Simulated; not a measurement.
Species: Bi+. Configuration: [Hg] 6p2 (the NIST ground configuration). All-electron calculation, Dirac Kohn-Sham, PBE, spin-unpolarised, spherical densities, finite nucleus; open shells fill j = l - 1/2 first; Fermi nuclear charge, rms radius 5.5211 fm. Program: a radial shooting solver on a logarithmic mesh with Libxc functionals.

Spin-orbit splittings of the eigenvalues, e(l+1/2) - e(l-1/2), with zeta = 2 splitting/(2l+1) and mean radii in bohr:

2p: occ. 6; splitting (eV) 2319; zeta (eV) 1546; <r> j=l-1/2 0.05388; <r> j=l+1/2 0.06293
3p: occ. 6; splitting (eV) 519.3; zeta (eV) 346.2; <r> j=l-1/2 0.1615; <r> j=l+1/2 0.1780
3d: occ. 10; splitting (eV) 110.1; zeta (eV) 44.04; <r> j=l-1/2 0.1545; <r> j=l+1/2 0.1595
4p: occ. 6; splitting (eV) 128.0; zeta (eV) 85.31; <r> j=l-1/2 0.3778; <r> j=l+1/2 0.4124
4d: occ. 10; splitting (eV) 23.89; zeta (eV) 9.556; <r> j=l-1/2 0.4161; <r> j=l+1/2 0.4271
4f: occ. 14; splitting (eV) 5.490; zeta (eV) 1.569; <r> j=l-1/2 0.4380; <r> j=l+1/2 0.4442
5p: occ. 6; splitting (eV) 24.63; zeta (eV) 16.42; <r> j=l-1/2 0.8856; <r> j=l+1/2 0.9752
5d: occ. 10; splitting (eV) 2.997; zeta (eV) 1.199; <r> j=l-1/2 1.210; <r> j=l+1/2 1.254
6p: occ. 2; splitting (eV) 2.231; zeta (eV) 1.487; <r> j=l-1/2 2.601; <r> j=l+1/2 2.936

The calculation behind this needed 0.16 s of wall time on one thread (processor not recorded).
